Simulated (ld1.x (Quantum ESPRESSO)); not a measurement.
**K: PAW pseudisation with LDA (PZ), scalar-relativistic reference atom.**

```
Element                 : potassium
Generator               : ld1.x (Quantum ESPRESSO) 7.5
Type                    : PAW
Functional              : LDA (PZ)
Relativity              : scalar-relativistic
Frozen core             : [Ne]
Valence charge          : 9
Reference configuration : 3s2 3p6 4s1 4p0
Partial waves           : 3s (bound): rcut 1.70, rcutus 1.90 bohr; 4s (bound): rcut 1.70, rcutus 1.90 bohr; 3p (bound): rcut 2.05, rcutus 2.20 bohr; 4p (bound, empty): rcut 2.05, rcutus 2.20 bohr; 3d channel at 0.4 Ry: rcut 1.85, rcutus 2.40 bohr; 3d channel at 1.45 Ry: rcut 1.85, rcutus 2.40 bohr; 4f channel at 0.15 Ry: rcut 1.65, rcutus 2.10 bohr
Local potential         : all-electron potential smoothed inside 1.55 bohr (lloc = -1)
Core correction         : a·sin(br)/r model core inside 1.00 bohr
Augmentation charge     : GAUSS, radius 1.30 bohr
```

(1) Is the overlap operator S = 1 + Σ q|β⟩⟨β| positive definite (Bessel basis up to 400 Ry)?

(2) Tests: 3s2 3p6 4s0 4p0; 3s2 3p6 4s0.5 4p0; 3s2 3p6 4s0 4p1; 3s2 3p5 4s1 4p0; 3s1 3p6 4s1 4p0. Which has the largest error in its energy relative to the reference configuration, and how large is it?

Answers

(1) No: its lowest eigenvalue is -0.883, in the p channel, so the generalised eigenproblem breaks down once the basis is large enough.

(2) 3s1 3p6 4s1 4p0, with +13 meV (all-electron minus pseudo) on +41.83 eV.

The ghost test of this file was not conclusive. Its overlap operator is not positive definite in a basis up to 400 Ry (lowest eigenvalue p -0.88, f -0.19), so the file is unfit for use: the generalised eigenproblem breaks down once the basis is large enough, and its test numbers describe a broken file.

The calculation behind this took 3 s of wall time on one thread (processor not recorded).
